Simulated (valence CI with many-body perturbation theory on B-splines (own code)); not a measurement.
# Bh26+: magnetic and hyperfine properties of the levels

Level of theory: relativistic CI+MBPT: three valence electrons over a frozen Dirac-Fock core [Xe] 4f14 5d10, radial functions for each j: 7 s, 7 p, 7 d, 7 f, 4 g, 2 h, with the one-electron correlation potential Σ1 (screened to all orders), the two-electron term Σ2, the three-electron term Σ3, Breit, model QED; selected single and double excitations, second order for the rest, scaled by the run's own slope (own B-spline code, finite nucleus).

The last digits are not significant, and no measured levels were compared; by estimate large intervals hold to a few tenths of a per cent, small ones and those within an open d or f shell to about a per cent. Excitations out of the core, of the other parity, are not computed and may begin above about 142 eV (a cautious bound); beyond it only levels of the ground parity were kept, without lifetimes. The start configuration was taken from a lighter ion of the sequence.

A/g_I is the dipole constant over the nuclear g factor μ/I (μ in nuclear magnetons, uniformly magnetised nucleus), B/Q the quadrupole constant per barn. Both hold the static response of the core; the bare values leave it out. Large factors of s and p1/2 electrons are usually good to 5 to 10 %; those of open d and f shells near neutrality can be off by tens of per cent, and small factors of p3/2, d and f electrons come from cancelling terms and can be off by a factor of two or in sign, in half-filled shells by more. B is blank for J = 1/2, where it vanishes, and for nearly pure S terms. Energies count from the lowest level.

Levels are named by their leading jj configuration (3d3/2^4 stands for four electrons in 3d with j = 3/2), which in mixed levels can hold well under half, so a name can repeat and another be missing. Letters in brackets count levels of one name in rising energy.

| Level | E (eV) | g | A/g_I (MHz) | A/g_I bare | B/Q (MHz/b) | B/Q bare |
| --- | --- | --- | --- | --- | --- | --- |
| (5f5/2^2 6s) J=7/2 | 0.000 | 0.700 | -143000 | -135000 | 5070 | 3930 |
| (5f5/2^3) J=9/2 | 0.521 | 0.801 | 5060 | 4440 | 835 | 690 |
| (5f5/2^2 6s) J=9/2 | 1.064 | 0.984 | 139000 | 132000 | 5190 | 4010 |
| (5f5/2^2 6s) J=3/2 | 1.803 | 0.500 | -259000 | -247000 | -2040 | -1550 |
| (5f5/2 6s^2) J=5/2 | 2.470 | 0.851 | 3580 | 3920 | 5990 | 4710 |
| (5f5/2^2 6s) J=5/2 | 2.616 | 1.053 | 247000 | 235000 | -2990 | -2280 |
| (5f5/2^3) J=3/2 | 3.430 | 0.778 | 5110 | 4300 | -444 | -377 |
| (5f5/2^3) J=5/2 | 5.598 | 0.786 | 5140 | 4380 | 1290 | 1000 |
| (5f5/2^2 5f7/2) J=11/2 [a] | 5.697 | 0.977 | 3070 | 3390 | 2020 | 1400 |
| (5f5/2 5f7/2 6s) J=11/2 [a] | 6.133 | 1.125 | 112000 | 107000 | 6630 | 4780 |
| (5f5/2 5f7/2 6s) J=9/2 [a] | 6.535 | 1.056 | -6830 | -5620 | 4030 | 2800 |
| (5f5/2 5f7/2 6s) J=7/2 [a] | 6.770 | 1.175 | 90000 | 86300 | -717 | -748 |
| (5f5/2^2 6s) J=1/2 | 6.991 | 2.330 | 1240000 | 1180000 |  |  |
| (5f5/2^2 5f7/2) J=9/2 [a] | 7.408 | 1.003 | 2810 | 3460 | -1920 | -1480 |
| (5f5/2 5f7/2 6s) J=9/2 [b] | 7.716 | 1.064 | 50900 | 49000 | 3240 | 2370 |
| (5f5/2 5f7/2 6s) J=5/2 [a] | 7.877 | 1.018 | -115000 | -108000 | -1200 | -1060 |
| (5f5/2^2 5f7/2) J=13/2 | 8.250 | 1.026 | 2530 | 3290 | 5560 | 3910 |
| (5f5/2 5f7/2 6s) J=7/2 [b] | 8.260 | 0.986 | -49500 | -46400 | 24.5 | -22.9 |
| (5f5/2^2 5f7/2) J=5/2 [a] | 8.353 | 0.978 | 3030 | 3240 | -3880 | -2910 |
| (5f5/2^2 5f7/2) J=3/2 [a] | 8.391 | 1.323 | -841 | 1580 | -1810 | -1480 |
| (5f5/2^2 5f7/2) J=7/2 [a] | 8.512 | 1.092 | 2220 | 2970 | 1460 | 946 |
| (5f5/2^2 5f7/2) J=7/2 [b] | 8.714 | 1.037 | 2690 | 3300 | 911 | 651 |
| (5f5/2 5f7/2 6s) J=13/2 | 9.157 | 1.170 | 104000 | 99700 | 10600 | 7600 |
| (5f5/2^2 5f7/2) J=15/2 | 9.804 | 1.049 | 2270 | 3240 | 9710 | 6820 |
| (5f5/2 5f7/2 6s) J=3/2 [a] | 9.923 | 1.368 | 17300 | 17800 | 2610 | 1810 |
| (5f5/2 5f7/2 6s) J=5/2 [b] | 9.933 | 1.272 | 217000 | 207000 | -3410 | -2640 |
| (5f5/2^2 5f7/2) J=7/2 [c] | 9.963 | 1.079 | 2030 | 2740 | 3300 | 2280 |
| (5f5/2 5f7/2 6s) J=11/2 [b] | 10.328 | 0.983 | -91800 | -86200 | 11800 | 8680 |
| (5f5/2^2 5f7/2) J=1/2 | 10.812 | 0.259 | 11400 | 9220 |  |  |
| (5f5/2^2 5f7/2) J=3/2 [b] | 10.836 | 1.062 | 2200 | 3290 | 1210 | 1030 |
| (5f5/2^2 5f7/2) J=5/2 [b] | 10.843 | 1.128 | 1450 | 2880 | 3850 | 2890 |
| (5f5/2^2 5f7/2) J=11/2 [b] | 10.967 | 1.054 | 2180 | 3010 | 3810 | 2490 |
| (5f5/2 5f7/2 6s) J=3/2 [b] | 11.207 | 1.260 | 150000 | 143000 | -2220 | -1650 |
| (5f5/2^2 5f7/2) J=9/2 [b] | 11.691 | 1.111 | 1560 | 2710 | 3750 | 2510 |
| (5f5/2 5f7/2 6s) J=1/2 | 12.395 | 1.056 | -348000 | -331000 |  |  |
| (5f5/2 5f7/2^2) J=13/2 [a] | 12.425 | 1.027 | 2510 | 2920 | 5130 | 3720 |
| (5f7/2^2 6s) J=9/2 | 13.338 | 1.210 | 149000 | 142000 | -315 | -182 |
| (5f7/2^2 6s) J=13/2 | 13.564 | 1.134 | 104000 | 99400 | 11700 | 8620 |
| (5f5/2 5f7/2^2) J=9/2 [a] | 13.832 | 1.074 | 2010 | 2960 | -2790 | -1990 |
| (5f5/2 5f7/2^2) J=7/2 [a] | 14.178 | 1.065 | 2050 | 2640 | -3680 | -2700 |

The calculation behind this took 2 min (wall time) on one thread of Intel Xeon at 2.3 GHz. The host was shared with other jobs, which can slow a run.
